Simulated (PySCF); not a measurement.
A TDDFT job was run through a driver script with this input:

```
{"job": {"kind": "uv", "xc": "PBE0", "basis": "def2-SVPD", "ip": true, "dynamic": true}, "charge": 0, "multiplicity": 1}
C     -2.214182     0.212281    -0.759703
C     -1.017693    -0.730578    -0.679550
C     -0.506068    -0.897178     0.756033
C      0.162096     0.401687     1.198504
As     1.154277     1.094287    -0.380096
C      2.784237     0.016672    -0.131407
C      0.160153    -0.215571    -1.515596
H     -3.029689    -0.117851    -0.097563
H     -1.944241     1.241012    -0.469896
H     -2.609893     0.259256    -1.785890
H     -1.335406    -1.716334    -1.063544
H      0.233118    -1.716535     0.776193
H     -1.320722    -1.194558     1.438686
H      0.850471     0.267193     2.045753
H     -0.577870     1.159401     1.498345
H      2.552699    -1.021440     0.150111
H      3.361520     0.013515    -1.067859
H      3.406828     0.474092     0.651523
H     -0.170574     0.255521    -2.453262
H      0.851941    -1.030647    -1.776515
```

Its output, with some lines taken out ([cut]):

```
coarse grid: 70552 points
cycle   1  E = -2471.3030232433  dE = -2.936e-01  |g| = 4.617e-01  |ddm| = 6.674e+00
cycle   2  E = -2471.2756852326  dE =  2.734e-02  |g| = 5.687e-01  |ddm| = 1.391e+00
cycle   3  E = -2471.3568954301  dE = -8.121e-02  |g| = 5.930e-02  |ddm| = 7.897e-01
cycle   4  E = -2471.3577256014  dE = -8.302e-04  |g| = 2.509e-02  |ddm| = 1.680e-01
cycle   5  E = -2471.3578858993  dE = -1.603e-04  |g| = 7.019e-03  |ddm| = 4.773e-02
cycle   6  E = -2471.3578988844  dE = -1.299e-05  |g| = 1.689e-03  |ddm| = 1.369e-02
cycle   7  E = -2471.3578996433  dE = -7.589e-07  |g| = 3.367e-04  |ddm| = 3.814e-03
final grid: 150160 points
cycle   8  E = -2471.3579212061  dE = -3.157e-07  |g| = 4.512e-04  |ddm| = 1.742e-02
cycle   9  E = -2471.3579211635  dE =  4.252e-08  |g| = 6.047e-04  |ddm| = 1.960e-03
cycle  10  E = -2471.3579212592  dE = -9.565e-08  |g| = 5.322e-05  |ddm| = 9.463e-04
cycle  11  E = -2471.3579212598  dE = -5.975e-10  |g| = 1.784e-05  |ddm| = 1.115e-04
converged SCF energy = -2471.3579212598

[cut]

Singlet excitations
state   eV       nm        f      main configurations
  1   6.0630    204.5   0.01655   H->L 0.69, H->L+1 0.28
  2   6.1037    203.1   0.07737   H->L+1 0.67, H->L 0.29
[cut]
[cut]
[cut]
  6   7.1976    172.3   0.02682   H->L+4 0.82
  7   7.3419    168.9   0.08026   H->L+6 0.68, H->L+5 0.17
[cut]
  9   7.7373    160.2   0.01357   H-1->L+1 0.46, H-1->L 0.22, H-2->L+2 0.09
 10   7.7698    159.6   0.00199   H->L+8 0.86

[cut]
[cut]
```

Computed with TDDFT PBE0/def2-SVPD, vertical, gas phase, core orbitals frozen in the response (PySCF 2.14.0, density-fitted response routines). The structure is a single PBE0-D3(BJ)/def2-SVP conformer in the gas phase; no vibrational or solvent corrections. Relativistic effects, spin–orbit coupling among them, are left out although an element past zinc is present.

Q: What stood in the cut lines?

A: 
```
Static polarisability (au): isotropic 101.682, principal 92.167 96.621 116.257
  3   6.2215    199.3   0.09391   H->L+2 0.95
  4   6.7151    184.6   0.07041   H->L+3 0.94
  5   7.1305    173.9   0.04252   H->L+5 0.69, H->L+6 0.22
  8   7.7111    160.8   0.01703   H->L+7 0.86
Triplet excitations (Tamm-Dancoff, eV): 5.0699 5.2282 5.9945 6.4936
Vertical ionisation energy (delta-SCF) = 8.2912 eV
```

Q: How much of the mean polarisability do the listed states account for?

A: The sum over states Σ f/ΔE² (ΔE in hartree) gives 7.33 au, 7% of the total; the rest comes from higher roots of the same response equations.

Q: What is the polarisability anisotropy, √(½[(α1 − α2)² + (α2 − α3)² + (α3 − α1)²])?

A: 22.20 au.

Q: What share of the summed oscillator strength falls to the strongest level in this window?

A: State 3 at 199 nm: 0.0939 of 0.4404, or 21%.

Q: Write the structure that the coordinates describe.

A: `C[C@@H]1CC[As](C)C1` (C6H13As), point group C1.

The SCF starts on a coarse grid; the energy jumps when the final grid takes over, and dE counts afresh there. H and L stand for HOMO and LUMO.

Time and hardware: the TDDFT PBE0/def2-SVPD run behind this (20 atoms in its input) took 4.1 min (wall time) on one thread of Arm Neoverse N1, with a peak memory of 1.1 GiB. The host was shared, so the time is rough.
